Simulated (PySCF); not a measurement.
Steps of a relaxation of [Ra(NH3)3]2+

[Ra(NH3)3]2+ (singlet). PySCF 2.14.0, RKS PBE0, Ra CRENBL with ECP78, N def2-SVP, H def2-SVP; non-relativistic Hamiltonian with scalar-relativistic core potentials where named; density fitting; no spin-orbit coupling. Origin of the start: displaced along the imaginary mode. Columns: position (Å) and force (eV/Å). Energies are counted from the last step; some of the 4 steps are shown. Forces carry noise of the integration grid, about 0.01 to 0.03 eV/Å.

Run from Python with OMP_NUM_THREADS=2. Where DIIS fails, smearing, a level shift and second-order steps follow.
It took 29 s on 2 threads of Arm Neoverse N1 (shared host), from the converged density of the start.

```xyz
13
step 0  E = 0.066 eV
Ra    0.0000    0.0000    0.0000     0.00   -0.01    0.00
N     2.9124   -0.0002    0.0114     0.33    0.01    0.00
H     3.3462   -0.5774    0.7520    -0.11    0.20   -0.26
H     3.3513   -0.3518   -0.8567    -0.11    0.12    0.31
H     3.3477    0.9291    0.1428    -0.11   -0.34   -0.05
N    -1.4560    2.5223   -0.0115    -0.13    0.26    0.00
H    -1.1845    3.1875    0.7310    -0.10   -0.17   -0.23
H    -1.3595    3.0773   -0.8777    -0.05   -0.14    0.27
H    -2.4784    2.4346    0.1055     0.28    0.06   -0.03
N    -1.4563   -2.5221    0.0001    -0.55   -0.94    0.01
H    -1.8889   -2.7747    0.9300     0.44    0.17   -1.12
H    -2.2646   -2.5610   -0.6787     0.89   -0.09    0.81
H    -0.8693   -3.3637   -0.2483    -0.78    0.86    0.29
```

```xyz
13
step 1  E = 0.001 eV
Ra    0.0005    0.0014   -0.0004     0.00    0.00    0.00
N     2.9135    0.0005    0.0114    -0.02    0.00    0.00
H     3.3476   -0.5711    0.7442     0.00   -0.01    0.02
H     3.3530   -0.3480   -0.8474     0.00   -0.01   -0.02
H     3.3494    0.9199    0.1414     0.01    0.02    0.00
N    -1.4562    2.5242   -0.0116     0.01   -0.01    0.00
H    -1.1891    3.1869    0.7245     0.01    0.01    0.02
H    -1.3627    3.0781   -0.8700     0.00    0.01   -0.02
H    -2.4719    2.4407    0.1045    -0.02    0.00    0.00
N    -1.4563   -2.5229    0.0001     0.02    0.04    0.00
H    -1.8828   -2.7830    0.8942    -0.03    0.00    0.10
H    -2.2442   -2.5772   -0.6522    -0.06    0.02   -0.08
H    -0.9007   -3.3497   -0.2386     0.07   -0.06   -0.03
```

```xyz
13
step 2  E = 0.000 eV
Ra    0.0000    0.0011   -0.0002     0.00    0.00    0.00
N     2.9131    0.0002    0.0113     0.00    0.00    0.00
H     3.3469   -0.5714    0.7449     0.00    0.00    0.00
H     3.3523   -0.3486   -0.8482     0.00    0.00    0.00
H     3.3488    0.9202    0.1412     0.00    0.00    0.00
N    -1.4561    2.5244   -0.0116     0.00    0.00    0.00
H    -1.1889    3.1868    0.7252     0.00    0.00    0.00
H    -1.3622    3.0782   -0.8705     0.00    0.00    0.00
H    -2.4723    2.4407    0.1044     0.00    0.00    0.00
N    -1.4568   -2.5237    0.0006    -0.01   -0.03    0.00
H    -1.8827   -2.7820    0.8983     0.01    0.01   -0.01
H    -2.2445   -2.5757   -0.6557     0.01    0.01    0.01
H    -0.8977   -3.3503   -0.2396     0.00    0.01    0.00
```

**Question.** Where does the relaxation end?

**Answer.** It converges at step 3 in C1:
```xyz
13
step 3  E = 0
Ra   -0.0003    0.0009   -0.0001
N     2.9128    0.0001    0.0112
H     3.3465   -0.5714    0.7450
H     3.3519   -0.3489   -0.8482
H     3.3484    0.9202    0.1409
N    -1.4561    2.5247   -0.0116
H    -1.1888    3.1869    0.7255
H    -1.3618    3.0785   -0.8704
H    -2.4723    2.4410    0.1042
N    -1.4566   -2.5244    0.0004
H    -1.8827   -2.7819    0.8980
H    -2.2442   -2.5754   -0.6557
H    -0.8967   -3.3504   -0.2392
```

**Question.** How did the contacts change?

**Answer.** 
| contact | start (Å) | end (Å) |
| --- | --- | --- |
| Ra1–N2 (NH3) | 2.912 | 2.913 |
| Ra1–N6 (NH3) | 2.912 | 2.914 |
| Ra1–N10 (NH3) | 2.912 | 2.915 |


No frequency check is given that shows the relaxed geometry to be a minimum, and it was reached by following one of several unstable modes of a saddle point.
